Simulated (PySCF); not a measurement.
C₅H₁₇NSi₃.
Numbering: `[SiH3:1][CH:2]([SiH3:3])[SiH2:4][N:5]1[CH2:6][CH2:7][CH2:8][CH2:9]1`

Cartesian coordinates in Å at the PBE0-D3(BJ)/def2-SVP level; atoms count from 1:
```
atom  x, y, z in Å
Si1   -4.0132    0.3131   -0.0680
C2    -2.1858    0.7449   -0.1730
Si3   -1.5335    0.6802   -1.9396
Si4   -1.1236   -0.3890    0.8994
N5     0.5360   -0.3579    0.4063
C6     1.2793   -1.4765   -0.1635
C7     2.5304   -0.8204   -0.7351
C8     2.8017    0.2934    0.2705
C9     1.3982    0.8041    0.5963
H10   -4.4268    0.0724    1.3510
H11   -4.8571    1.4141   -0.6262
H12   -4.2856   -0.9344   -0.8473
H13   -2.0699    1.7803    0.1969
H14   -1.2990   -0.7407   -2.3452
H15   -0.2569    1.4440   -2.0815
H16   -2.5259    1.2652   -2.8977
H17   -1.5997   -1.7971    0.7405
H18   -1.2730    0.0422    2.3276
H19    1.5581   -2.2259    0.6048
H20    0.6941   -2.0053   -0.9335
H21    2.3075   -0.3905   -1.7257
H22    3.3682   -1.5234   -0.8510
H23    3.2703   -0.1266    1.1756
H24    3.4637    1.0841   -0.1110
H25    1.1190    1.6315   -0.0862
H26    1.3348    1.2031    1.6250
```

Probes without a nucleus sit at each ring's centroid and 1 Å off its mean plane on both sides; NICS is minus the shielding there, NICSzz its component along the normal. Level: GIAO B3LYP/pcSseg-1 (PySCF, non-relativistic, gas phase) on the PBE0-D3(BJ)/def2-SVP geometry, one conformer.

Ring bond lengths (Å): N5–C6 1.459, C6–C7 1.524, C7–C8 1.525, C8–C9 1.529, C9–N5 1.459.

Problem. Give the NICS values of each ring in ppm.

Solution. 
```tsv
ring	type	NICS(0)	NICS(1), two faces	NICS(1)zz, two faces	rms pucker (Å)	centre to ring atoms, mean (Å)
N5–C6–C7–C8–C9	5-membered ring with N; formal bonds all single	-7.3	-3.3 / -3.6	-5.2 / -4.8	0.17	1.26
```

Problem. What can be read from them?

Solution. 
- N5–C6–C7–C8–C9: mean NICS(1)zz -5.0 ppm, shielded. C6, C7, C8, C9 have four or more neighbours, so the value isn't read as a sign of a π ring current.

Problem. Give the inner angles of the rings.

Solution. 
- N5–C6–C7–C8–C9: N5 111.1°, C6 103.6°, C7 102.3°, C8 102.8°, C9 104.4°; sum 524.2° against 540° for a flat convex ring.

Problem. How shielded are the nuclei of the rings and their hydrogens (means over atoms taken as equivalent)?

Solution. 
```json
{"atoms": "N5", "environment": "silicon-bound nitrogen", "σ isotropic (ppm)": "220.2", "principal values of the symmetric part, first atom (ppm)": "161.6, 219.3, 279.8"}
{"atoms": "C6 (×2)", "environment": "sp3 carbon bound to nitrogen", "σ isotropic (ppm)": "126.8", "principal values of the symmetric part, first atom (ppm)": "94.1, 121.7, 158.0"}
{"atoms": "C7 (×2)", "environment": "ring CH2 carbon", "σ isotropic (ppm)": "147.6", "principal values of the symmetric part, first atom (ppm)": "126.4, 157.2, 160.0"}
{"atoms": "H19 (×4)", "environment": "methylene hydrogen", "σ isotropic (ppm)": "28.30", "principal values of the symmetric part, first atom (ppm)": "22.9, 26.4, 35.7"}
{"atoms": "H21 (×4)", "environment": "methylene hydrogen", "σ isotropic (ppm)": "29.66", "principal values of the symmetric part, first atom (ppm)": "25.7, 28.0, 35.5"}
```

Problem. How do the values depend on the level or the medium?

Solution. 
```tsv
level	NICS(0), N5–C6–C7–C8–C9	mean NICS(1)zz, N5–C6–C7–C8–C9
B3LYP/pcSseg-1, gas	-7.3	-5.0
PBE0/pcSseg-1, gas	-7.6	-5.3
PBE0/pcSseg-1, IEF-PCM acetonitrile	-7.6	-5.4
PBE0/pcSseg-1, IEF-PCM cyclohexane	-7.6	-5.3
```

The geometry is the same throughout; the continuum's cavity takes Bondi-type radii × 1.2.

Wall time of the runs with 26 atoms in the input: B3LYP/pcSseg-1 NMR shielding, 70 s; PBE0/pcSseg-1 NMR shielding (3 runs), 73 to 77 s each. They ran on one thread of Arm Neoverse V2. This isn't a like-for-like benchmark. The hosts were shared with other jobs, which can slow a run.
